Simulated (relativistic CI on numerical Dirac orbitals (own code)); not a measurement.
# Radial parameters of Rn81+

Method of calculation: Dirac-Coulomb-Breit CI, orbitals from a KLI potential per configuration, a model potential for QED, unscaled Slater integrals (own radial code, finite nucleus).

Slater integrals F^k, G^k are unscaled and averaged over j, outside the closed core 1s2; ζ comes from projecting the Hamiltonian with its Breit term on Σ l·s of the shell.

- 2s2.2p: ζ(2p) = 1.5896e+07 cm⁻¹; <r>(2p) = 0.05471, <r^2>(2p) = 0.003676 (bohr units).
- 2s.2p2: F^2(2p,2p) = 1.694e+06, G^1(2s,2p) = 1.8513e+06, ζ(2p) = 1.5873e+07 cm⁻¹; <r>(2s) = 0.06038, <r^2>(2s) = 0.004369, <r>(2p) = 0.05473, <r^2>(2p) = 0.003678 (bohr units).
- 2p3: F^2(2p,2p) = 1.6925e+06, ζ(2p) = 1.585e+07 cm⁻¹; <r>(2p) = 0.05478, <r^2>(2p) = 0.003685 (bohr units).

Averages of the first 10 configurations, taken without configuration mixing, which lowers the lowest level and can move excited configurations by several eV; other configurations of the list can lie among them:

| Configuration | Parity | States | Average energy above the lowest level (eV) |
| --- | --- | --- | --- |
| 2s2.2p | odd | 6 | 1974.5 |
| 2s.2p2 | even | 30 | 4267.2 |
| 2p3 | odd | 20 | 6636.8 |
| 2s2.3s | even | 2 | 15251.5 |
| 2p2.3s | even | 30 | 19832.3 |
| 2s2.3p | odd | 6 | 15946.6 |
| 2p2.3p | odd | 90 | 20510.9 |
| 2p2.3d | even | 150 | 21001.5 |
| 2s2.3d | even | 10 | 16436.3 |
| 2s.2p.3s | odd | 24 | 17503.3 |

Time and hardware: the calculation behind this took 0.34 s of wall time on one thread (processor not recorded).
